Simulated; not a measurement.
Results of a calculation; reference values are marked as such.
Correlation energies from several functionals, in hartree. Species: Pd [Kr] 4d10; O+ [He] 2s2 2p3; K [Ar] 4s1. Level of theory: non-relativistic Kohn-Sham, exchange-only PBE, spin-polarised, spherical densities, point nucleus (a radial shooting solver on a logarithmic mesh with Libxc functionals). Every spin shell is full or empty, so the densities are truly spherical. Functionals are evaluated on that one density, not self-consistently.

\begin{tabular}{lrrr}
functional & Pd & O+ & K \\ \hline
PW92 & -4.3381 & -0.45859 & -1.4876 \\
VWN5 & -4.3571 & -0.46123 & -1.4945 \\
PZ & -4.3360 & -0.45155 & -1.4851 \\
Wigner & -2.4547 & -0.27332 & -0.94707 \\
Chachiyo & -4.2788 & -0.44359 & -1.4615 \\
PBE & -2.4100 & -0.18700 & -0.72932 \\
PBEsol & -2.7309 & -0.22552 & -0.84768 \\
LYP & -2.3139 & -0.20704 & -0.78087 \\
PW91 & -2.6032 & -0.20811 & -0.79779 \\
AM05 & -4.0340 & -0.40933 & -1.3523 \\
revTPSS & -2.4428 & -0.20008 & -0.74956 \\
SCAN & -2.4166 & -0.18898 & -0.72156 \\
B95 & -2.9186 & -0.20721 & -0.85339 \\
\end{tabular}

Timing: 3 timed runs behind this took 0.11 to 0.27 s of wall time each, on one thread (processor not recorded).
